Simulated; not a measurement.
Reaction (formal exchange of groups at a B–Si bond): `B[SiH2]C(B)F` + `NC[SiH3]` → `B[SiH2]CN` + `BC(F)[SiH3]`

Calculated with an electronic-structure code (gas phase, PBE0-D4/def2-TZVP geometries, no zero-point term in ΔE). CCSD(T)/CBS is the MP2 limit (def2-TZVPP, def2-QZVPP) plus CCSD(T) − MP2 in def2-TZVPP, frozen cores. Functionals use def2-TZVPP. Each species was taken in one conformer, which may not be the lowest. Close contacts that the SMILES don't draw, and that count in the energies: F···B 1.87 Å in `B[SiH2]C(B)F`.

```json
{"level": "r2SCAN-D4", "ΔE (kcal/mol)": "3.3"}
{"level": "B2PLYP", "ΔE (kcal/mol)": "1.1"}
{"level": "PBE", "ΔE (kcal/mol)": "3.7"}
{"level": "HF/def2-TZVPP", "ΔE (kcal/mol)": "-7.7"}
{"level": "MP2/def2-TZVPP", "ΔE (kcal/mol)": "2.5"}
{"level": "SCS-MP2/def2-QZVPP", "ΔE (kcal/mol)": "0.5"}
{"level": "MP2/CBS(def2)", "ΔE (kcal/mol)": "2.2"}
{"level": "CCSD/CBS(def2)", "ΔE (kcal/mol)": "-0.4"}
```

(1) What does CCSD(T)/CBS give? (An estimate is asked.)

Largest T1 diagnostic among the species: 0.014.

## Answers

(1) Computed: +1.4 kcal/mol. The listed levels differ from it by 1.9, -0.3, 2.3, -9.1, 1.1, -0.9, 0.8, -1.8 kcal/mol.

The D4 term adds +0.9 kcal/mol with B3LYP and +0.5 kcal/mol with PBE0; it sums over pairs of atoms, weighted by their polarisabilities, and B3LYP, whose exchange is more repulsive, gets the larger term. In def2-TZVPP, CCSD(T) changes the Hartree–Fock value by +9.4 kcal/mol (the triples alone add +1.8 kcal/mol) and MP2 changes it by +10.2 kcal/mol.

B3LYP here is the variant with VWN-RPA as its local correlation; programs differ in this.

CCSD(T)/CBS has its own doubt, a few kJ/mol and more with outer-core shells, so smaller differences from it don't rank the levels.

Wall-clock times of runs on species here (10 to 12 atoms): PBE0-D4/def2-TZVPP single point (4 runs), 1.9 to 4.1 s each on 2 to 4 threads; MP2/def2-QZVPP single point (4 runs), 14 to 35 s each on 2 to 4 threads; PBE0-D4/def2-TZVP relaxation (4 runs), 18 s to 1.7 min each on 2 to 4 threads; PBE0-D4/def2-TZVP vibrational analysis (3 runs), 81 s to 3.7 min each on 2 threads. They ran on Arm Neoverse V1 or Arm Neoverse V2. The hosts were shared, and the program was a development build.
